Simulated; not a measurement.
Calculated with an electronic-structure code (gas phase, PBE0-D4/def2-TZVP geometries, no zero-point term in ΔE). CCSD(T)/CBS is the MP2 limit (def2-TZVPP, def2-QZVPP) plus CCSD(T) − MP2 in def2-TZVPP, frozen cores. DFT in def2-TZVPP. For Ga outer-core shells are correlated without core-valence functions, which leaves a few kJ/mol of doubt a bond. Scalar relativity is left out up to krypton. One conformer a species, not always the lowest. Close contacts that the SMILES don't draw, and that count in the energies: Ga···O 2.24 Å in `O[SiH2][CH2][GaH2]`.

`O[SiH2][Si](O)(Cl)Cl` + `C=C[CH2][GaH2]` → `O[SiH2][CH2][GaH2]` + `C=C[Si](O)(Cl)Cl`  (redistribution)

```csv
level,ΔE (kJ/mol)
B2PLYP,-84.7
PBE,-59.2
PBE0,-70.8
CCSD(T)/def2-TZVPP,-90.2
```

Problem. What does CCSD(T)/CBS give? (An estimate is asked.)

Solution. The calculation gave: -85.6 kJ/mol. The listed levels differ from it by 0.9, 26.4, 14.8, -4.6 kJ/mol.

Largest T1 diagnostic among the species: 0.013.

In def2-TZVPP, CCSD(T) changes the Hartree–Fock value by +14.1 kJ/mol (the triples alone add +3.5 kJ/mol) and MP2 changes it by +13.4 kJ/mol. From PBE to PBE0 (25 % exact exchange), in def2-TZVPP and without D4, ΔE moves by −11.6 kJ/mol.

CCSD(T)/CBS has its own doubt, a few kJ/mol and more with outer-core shells, so smaller differences from it don't rank the levels.

Wall times of runs on species here: PBE0-D4/def2-TZVP vibrational analysis (3 runs), 63 s to 2.1 min each. They ran on 2 to 4 threads of AMD EPYC 7R13 or Arm Neoverse V2, plus one NVIDIA H100 GPU for 2 of the runs. Shared hosts and GPUs; development build.
